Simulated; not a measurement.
At+, 84 electrons, occupied as [Xe] 4f14 5d8 6s2 6p6 (not the ground configuration). All-electron calculation, scalar-relativistic Kohn-Sham, PBE, spin-polarised, spherical densities, finite nucleus; open shells are filled with parallel spins first (spin-orbit coupling, left out, can overturn this in heavy ions); Fermi nuclear charge, rms radius 5.5391 fm. Program: a radial shooting solver on a logarithmic mesh with Libxc functionals.

Normalised radial functions P(r) = r R(r), r in bohr:

| r | 5d up | 5d down |
|---|---|---|
| 0.0005893 | 0.0000 | 0.0000 |
| 0.0009224 | 0.0000 | 0.0000 |
| 0.001444 | 0.0000 | 0.0000 |
| 0.002278 | 0.0001 | 0.0001 |
| 0.003565 | 0.0005 | 0.0005 |
| 0.00558 | 0.0015 | 0.0015 |
| 0.008734 | 0.0048 | 0.0048 |
| 0.01378 | 0.0152 | 0.0152 |
| 0.02157 | 0.0443 | 0.0442 |
| 0.03376 | 0.1154 | 0.1152 |
| 0.05284 | 0.2495 | 0.2491 |
| 0.08336 | 0.3927 | 0.3921 |
| 0.1305 | 0.2982 | 0.2976 |
| 0.2042 | -0.2197 | -0.2196 |
| 0.3196 | -0.5849 | -0.5837 |
| 0.5043 | 0.0723 | 0.0737 |
| 0.7893 | 0.9996 | 0.9973 |
| 1.235 | 0.9319 | 0.9299 |
| 1.934 | 0.3320 | 0.3381 |
| 3.051 | 0.0415 | 0.0439 |
| 4.775 | 0.0014 | 0.0015 |
| 7.474 | 0.0000 | 0.0000 |

5d up: eigenvalue -59.076 eV, 2 radial nodes at r = 0.174, 0.489 bohr, <r> = 1.08 bohr, 90 % of the charge inside 1.59 bohr. 5d down: eigenvalue -57.312 eV, 2 radial nodes at r = 0.174, 0.489 bohr, <r> = 1.09 bohr, 90 % of the charge inside 1.60 bohr.

Cost: the calculation behind this needed 0.29 s (wall time) on one thread (processor not recorded).
